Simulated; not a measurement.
Results of a calculation; reference values are marked as such.
Exchange energies: the exact (Fock) value of the Kohn-Sham orbitals and density-functional approximations, as 100 (|E| - |E exact|)/|E exact|, negative where the magnitude is too small. Species: Zn2+ [Ar] 3d10; At2+ [Hg] 6p3; Sb4+ [Kr] 4d10 5s1; O4+ [He] 2s2. Level of theory: non-relativistic Kohn-Sham, r2SCAN, spin-polarised, spherical densities, point nucleus; meta-GGA in the generalised Kohn-Sham scheme (a radial shooting solver on a logarithmic mesh with Libxc functionals). Every spin shell is full or empty, so the densities are truly spherical. Functionals are evaluated on that one density, not self-consistently.

| functional | Zn2+ | At2+ | Sb4+ | O4+ |
|---|---|---|---|---|
| exact (hartree) | -69.2244 | -379.824 | -162.732 | -5.95112 |
| LDA | -5.80 | -3.75 | -4.88 | -12.73 |
| PBEsol | -2.49 | -1.80 | -2.30 | -5.26 |
| revPBE | +0.02 | -0.30 | -0.32 | +0.22 |
| PW86 | +0.36 | -0.45 | -0.24 | +0.69 |
| WC | -0.86 | -0.65 | -0.90 | -3.02 |
| AM05 | -5.24 | -3.56 | -4.54 | -10.05 |
| SOGGA | -2.51 | -1.80 | -2.31 | -5.40 |
| G96 | +0.52 | +0.43 | +0.31 | -0.15 |
| TPSS | +0.20 | -0.48 | -0.32 | +0.50 |
| revTPSS | -0.54 | -0.93 | -0.95 | +0.29 |
| MS2 | -0.18 | -0.70 | -0.62 | +0.54 |
| Tao-Mo | -0.39 | -0.87 | -0.84 | +0.66 |
| TASK | -2.47 | -1.80 | -2.22 | -2.93 |
| MVS | +0.17 | +0.06 | +0.07 | -0.61 |

Run times: 4 timed runs behind this needed 0.13 to 0.42 s of wall time each, on one thread (processor not recorded).
